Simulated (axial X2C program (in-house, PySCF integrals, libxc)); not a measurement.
## Worked dissociation energy of FrH⁺: PBE0, with spin–orbit coupling

All values were computed with an in-house relativistic program for diatomic molecules. Two-component (2c) means X2C with spin–orbit coupling and atomic mean-field two-electron Coulomb and Gaunt terms. Basis: Fr dyall-cv3z [16s18p12d6f1g], H dyall-v3z [6s2p1d] (cores contracted in-house); Gaussian nuclei, density fitting, unrestricted open shells. Masses: Fr 223.020 u, H 1.008 u.

Molecular state: Ω = 1/2 (⟨Sz⟩ = 0.50, ⟨Lz⟩ = 0.00 at PBE0).

```
E(Fr+) (2M_J = 0) : -24280.459610 hartree
E(H) (2M_J = 1)   : -0.501324 hartree
E(FrH⁺) at Re     : -24280.961972 hartree
ωe                : 158.4 cm⁻¹
ωexe              : 26.7 cm⁻¹
```

**Question.** Work out De and D0.

**Answer.** De = -24280.459610 + (-0.501324) − (-24280.961972) = 0.00104 hartree = 0.028 eV. The zero-point energy is ωe/2 − ωexe/4 = 73 cm⁻¹ = 0.009 eV, so D0 = 0.019 eV.

One determinant describes the state; a PBE0 search over occupations chose it and may have missed a lower one. Dissociation energies refer to the lowest single-determinant-based atoms at the same level and basis. Density functionals use the spin component along the axis (collinear). Under one Hamiltonian the search converged a single determinant, so lower ones may well exist.

The levels of this run spread widely (ωe from 158 to 199 cm⁻¹), so these constants depend on the method. The bond is weak, and without diffuse functions and with truncated virtuals even CCSD(T) can be tens of per cent off in De.

Each atomic determinant is the lowest at this level and need not be a pure J level. Totals compare only within one Hamiltonian and basis.

Run time: the run behind this (2 atoms in its input) took 5.9 s on one thread of AMD EPYC 7B13 (Zen 3). The host was shared with other jobs.
